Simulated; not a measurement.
Program: an electronic-structure code. Geometries: PBE0-D4/def2-TZVP. ΔE: electronic, gas phase. CBS: MP2 limit from def2 TZ/QZ plus the TZ coupled-cluster correction, frozen cores. This one scheme is used for every species. Each species was taken in one conformer, which may not be the lowest.

`BB(C)Cl` + `C[SiH3]` → `BB(C)C[SiH3]` + HCl  (formal exchange of groups at a B–Cl bond)

| species | SCS-MP2/def2-TZVPP energy (Eh) |
| --- | --- |
| `BB(C)Cl` | -550.27356 |
| `C[SiH3]` | -330.65577 |
| `BB(C)C[SiH3]` | -420.59421 |
| HCl | -460.30218 |

(1) Work out ΔE.

Largest T1 diagnostic among the species: 0.011.

Answers

(1) ΔE = (-420.59421) + (-460.30218) − (-550.27356) − (-330.65577) = 0.03294 Eh = +20.7 kcal/mol. CCSD(T)/CBS gives +19.8 kcal/mol.

In def2-TZVPP, CCSD(T) changes the Hartree–Fock value by −4.0 kcal/mol (the triples alone add −0.2 kcal/mol) and MP2 changes it by −3.5 kcal/mol. The D4 term adds −2.0 kcal/mol with B3LYP and −1.2 kcal/mol with PBE0; it sums over pairs of atoms, weighted by their polarisabilities, and B3LYP, whose exchange is more repulsive, gets the larger term.

B3LYP here is the variant with VWN-RPA as its local correlation; programs differ in this.

Wall-clock times of runs on species here (2 to 15 atoms): PBE0-D4/def2-TZVPP single point (4 runs), 0.2 to 3.3 s each; CCSD(T)/def2-TZVPP single point (4 runs), 0.25 s to 3.8 min each. They ran on 2 to 4 threads of various AMD EPYC and Arm Neoverse processors (where recorded). Some hosts were shared, and the program was a development build.
